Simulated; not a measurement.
Values are calculated unless marked as measured or tabulated.
The bohrium ion Bh6+, configuration [Rn] 5f14 7p1 (not the ground configuration). Level of theory: scalar-relativistic Kohn-Sham, PBEsol, spin-polarised, spherical densities, finite nucleus; open shells are filled with parallel spins first (spin-orbit coupling, left out, can overturn this in heavy ions); Fermi nuclear charge, rms radius 5.97 fm (estimated from 0.836 A^(1/3) + 0.57 fm) (a radial shooting solver on a logarithmic mesh with Libxc functionals).

Normalised radial functions P(r) = r R(r), r in bohr:

```
   r/bohr * 6s up, o 6s down, + 6p up (the largest magnitude, 1.16, reaches the edge; | marks zero, & curves that meet)
0.0006404                             + &
 0.000868                             +  &
 0.001186                             +  &
  0.00162                             +   &
 0.002196                             +   &
 0.002999                             |+  &
 0.004098                             |+  &
 0.005598                             |+  &
 0.007587                             | +&
  0.01036                             |& +
  0.01416                           & |   +
  0.01919                         &   |    +
  0.02622                       &     |    +
  0.03582                        &    |  +
  0.04854                             &
  0.06631                        +    |     &
   0.0906                      +      |       &
   0.1238                          +  |&
   0.1677                    &        |     +
   0.2292                    &        |        +
   0.3131                            +|      &
   0.4243                +            |               &
   0.5796                     +       &
   0.7919      &                      |          +
    1.073  &                          |                       +
    1.466              &              |                    +
    2.003                        *o   |         +
    2.736                            &| +
    3.709                             &
    5.067                             &
    6.922                             &
```

6s up: eigenvalue -172.65 eV, 5 radial nodes at r = 0.0113, 0.0488, 0.127, 0.276, 0.578 bohr, <r> = 1.04 bohr, 90 % of the charge inside 1.46 bohr. 6s down: eigenvalue -172.54 eV, 5 radial nodes at r = 0.0113, 0.0488, 0.127, 0.276, 0.578 bohr, <r> = 1.04 bohr, 90 % of the charge inside 1.46 bohr. 6p up: eigenvalue -116.76 eV, 4 radial nodes at r = 0.0484, 0.137, 0.308, 0.669 bohr, <r> = 1.28 bohr, 90 % of the charge inside 1.81 bohr.

Time and hardware: the calculation behind this took 0.29 s (wall time) on one thread (processor not recorded).
